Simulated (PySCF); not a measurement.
Isomers of C7H9O2P, one conformer each; single-point electronic energies without zero-point terms and without any empirical dispersion term.

Level: PBE0/pcSseg-1 in PySCF, non-relativistic, each on one gas-phase PBE0-D3(BJ)/def2-SVP geometry that isn't relaxed in the solvent. The solvent is an IEF-PCM continuum (Bondi radii, 1.10 Å for H, scaled by 1.2). Specific hydrogen bonds and non-electrostatic terms are outside this model.

```json
{"isomer": "`C[C@@H]1C[P@@]1(=O)C1=COC=C1`", "relative energy, gas (kcal/mol)": "0.0", "dipole (D)": "4.18"}
{"isomer": "`C[C@@H]1C[P@]1(=O)c1ccco1`", "relative energy, gas (kcal/mol)": "1.4", "dipole (D)": "4.07"}
{"isomer": "`C=CC1=C(C)[P@]1(=O)C(C)=O`", "relative energy, gas (kcal/mol)": "20.3", "dipole (D)": "2.30"}
```

How do the relative energies look in chloroform (ε = 4.711)?

```
                        isomer  relative energy, solvent (kcal/mol)  E(solvent) − E(gas) (kcal/mol)  dipole in solvent (D)
`C[C@@H]1C[P@@]1(=O)C1=COC=C1`                                  0.0                            -6.9                   5.22
   `C[C@@H]1C[P@]1(=O)c1ccco1`                                  1.8                            -6.5                   4.97
   `C=CC1=C(C)[P@]1(=O)C(C)=O`                                 19.1                            -8.1                   2.78
```

The order is unchanged. Conformers: `[CH3:1][C@@H:2]1[CH2:3][P@@:4]1(=[O:5])[c:6]1[cH:7][cH:8][o:9][cH:10]1` with C3–P4–C6–C7 24°; `[CH3:1][C@@H:2]1[CH2:3][P@:4]1(=[O:5])[c:6]1[cH:7][cH:8][cH:9][o:10]1` with C3–P4–C6–C7 162°; `[CH2:1]=[CH:2][C:3]1=[C:4]([CH3:5])[P@:6]1(=[O:7])[C:8]([CH3:9])=[O:10]` with C1–C2–C3–C4 -178°, C4–P6–C8–C9 161°. `C=CC1=C(C)[P@]1(=O)C(C)=O` gains most from the continuum, while `C[C@@H]1C[P@@]1(=O)C1=COC=C1` has the largest gas-phase dipole. The gains span 1.6 kcal/mol, the gas-phase energies 20.3 kcal/mol.

Timing: 6 timed runs behind this (PBE0/pcSseg-1 NMR shielding; inputs of 19 atoms) needed 42 to 83 s of wall time each (median 51 s), on one thread of various Arm Neoverse and Intel Xeon processors. The hosts were shared with other jobs, which can slow a run.
